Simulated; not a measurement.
Ni(C5H4Et)2 (C₁₄H₁₈Ni), 33 atoms. Hardware: 2 threads of AMD EPYC 7R13 on a shared host and a share (18 GiB) of an NVIDIA H100 80GB HBM3.

Correlated methods freeze 19 core orbitals; core or outer-core shells of Ni are correlated, in sets that lack core-valence functions. Single mean-field runs in def2-TZVP are fitted with def2-universal-jkfit.

Q: How many basis functions does each of these runs have, and roughly what does it cost? PBE0-D4/def2-TZVP, charge 0 triplet, energy, from earlier orbitals; PBE-D4/def2-SVP, charge 0 triplet, energy with a search over starts; PBE-D4/def2-SVP, charge 0 triplet, energy, from earlier orbitals; RPA@PBE/def2-TZVP, charge 0 triplet, energy, from earlier orbitals; r2SCAN-D4/def2-TZVP, charge 0 triplet, energy, from earlier orbitals; LC-ωPBE/def2-TZVP, charge 0 triplet, energy, from earlier orbitals; MP2/def2-TZVP, charge 0 triplet, energy, from earlier orbitals; PBE-D4/def2-SVP, charge 0 triplet, relaxation, 5 steps; PBE-D4/def2-TZVP, charge 0 triplet, energy and forces, from earlier orbitals; PBE0-D4/def2-SVP, charge 0 triplet, energy, from earlier orbitals.

A: Other jobs shared the machine, so times can vary by a factor of up to 3.

```json
{"run": "PBE-D4/def2-SVP, charge 0 triplet, energy, from earlier orbitals", "functions": "317", "fitting or Cholesky vectors": "3648", "wall time": "5.5 s", "peak host memory (GiB)": "1"}
{"run": "r2SCAN-D4/def2-TZVP, charge 0 triplet, energy, from earlier orbitals", "functions": "587", "fitting or Cholesky vectors": "1638", "wall time": "7 s", "peak host memory (GiB)": "1.2"}
{"run": "LC-ωPBE/def2-TZVP, charge 0 triplet, energy, from earlier orbitals", "functions": "587", "fitting or Cholesky vectors": "1638", "wall time": "7.5 s", "peak host memory (GiB)": "1.1"}
{"run": "PBE-D4/def2-TZVP, charge 0 triplet, energy and forces, from earlier orbitals", "functions": "587", "fitting or Cholesky vectors": "1638", "wall time": "7.5 s", "peak host memory (GiB)": "1.1"}
{"run": "PBE0-D4/def2-SVP, charge 0 triplet, energy, from earlier orbitals", "functions": "317", "fitting or Cholesky vectors": "3310", "wall time": "8 s", "peak host memory (GiB)": "1"}
{"run": "PBE0-D4/def2-TZVP, charge 0 triplet, energy, from earlier orbitals", "functions": "587", "fitting or Cholesky vectors": "1638", "wall time": "9 s", "peak host memory (GiB)": "1.1"}
{"run": "PBE-D4/def2-SVP, charge 0 triplet, energy with a search over starts", "functions": "317", "fitting or Cholesky vectors": "3648", "wall time": "12 s", "peak host memory (GiB)": "1"}
{"run": "RPA@PBE/def2-TZVP, charge 0 triplet, energy, from earlier orbitals", "functions": "587", "fitting or Cholesky vectors": "4123", "wall time": "14 s", "peak host memory (GiB)": "4.3"}
{"run": "MP2/def2-TZVP, charge 0 triplet, energy, from earlier orbitals", "functions": "587", "fitting or Cholesky vectors": "4123", "wall time": "14 s", "peak host memory (GiB)": "1.2"}
{"run": "PBE-D4/def2-SVP, charge 0 triplet, relaxation, 5 steps", "functions": "317", "fitting or Cholesky vectors": "3648", "wall time": "30 s", "peak host memory (GiB)": "0.98"}
```
